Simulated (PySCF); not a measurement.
B(H)3(CO) (CH3BO), SMILES B.[C-]#[O+] (of its parts, which are bonded in the computed structure), neutral, multiplicity 1. Geometry optimised at PBE-D3(BJ)/def2-TZVP. The isomer is the one that the SMILES or the coordinates give; other isomers of the formula were not compared.

TDDFT-ωB97X/def2-SVPD (PySCF 2.14.0) puts the lowest singlet excitations at 6.50, 6.77, 6.77, 8.42, 8.74, 8.74 eV.

Problem. What are the lowest excitation roots from ADC(2)/aug-cc-pVDZ in PySCF? (The exact figures need the calculation; the answer reports its results.)

Solution. 7.26, 7.32, 7.32, 8.08, 8.85, 8.85 eV. S1 differs by 0.76 eV (second minus first; roots are paired by order, and the bases may differ).
